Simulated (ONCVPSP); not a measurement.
## How hard is this platinum ONCV potential?

```
Element                 : Pt (Z = 78)
Generator               : ONCVPSP 4.0.1
Type                    : optimised norm-conserving Vanderbilt (ONCV)
Functional              : PBE
Relativity              : scalar-relativistic
Frozen core             : [Kr] 4d10 4f14 5s2
Valence charge          : 16
Reference configuration : 5p6 5d9 6s1
Partial waves           : 6s: rc 2.05 bohr, ncon 3, nbas 7, qcut 2.7 1/bohr, 2 projectors, debl 3.2 Ha; 5p: rc 1.65 bohr, ncon 4, nbas 7, qcut 6.6 1/bohr, 2 projectors, debl 1.2 Ha; 5d: rc 1.40 bohr, ncon 4, nbas 7, qcut 7.6 1/bohr, local
Local potential         : the d channel
Core correction         : Teter function, fcfact 4.75, rcfact 1.05
```

In the p channel the program set the typed energies aside and used -2.059, 0.250 Ha.

**Question.** For each optimised wave give the share of its norm inside rc, the residual kinetic energy above qcut (Ha) and the cutoffs (Ha) for errors of 10, 1, 0.1 and 0.01 mHa per electron.

**Answer.**

```
         wave  norm inside rc  residual KE  10 mHa  1 mHa  0.1 mHa  0.01 mHa
           6s           0.206      2.4e-03     2.6    5.1     23.7      32.4
s projector 2           0.122      2.8e-01    10.7   28.4     38.4      56.5
           5p           0.915      3.6e-05    11.2   13.9     16.8      49.4
p projector 2           0.072      8.3e-05     9.5   12.5     20.9      59.1
           5d           0.413      3.6e-05    14.6   18.5     22.6      72.2
```

The occupied waves need 19 Ha and 24 Ha for 1 and 0.1 mHa. Note: no bound ghost flagged; GHOST(+) flagged for s at 14.1 eV. 2 of 4 tests not solved or not reliable.

The ONCVPSP run behind this took 5.2 s on one thread (processor not recorded).
